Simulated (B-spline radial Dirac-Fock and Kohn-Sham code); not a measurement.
The computed values come from an atomic code on a B-spline grid: ΔSCF Dirac-Fock with Breit, self-energy and vacuum polarisation, finite nucleus, configuration average. Free neutral atoms.

Question: Order these X-ray lines by photon energy, lowest first.
A. Te Lα2
B. Rh Lβ3
C. Ru Lγ3
D. Nd Lβ6
E. U Mγ
F. Ra Mα1

Answer: F (2828.6 eV), B (2919.2 eV), C (3185.3 eV), E (3567.2 eV), A (3759.7 eV), D (5882.7 eV).
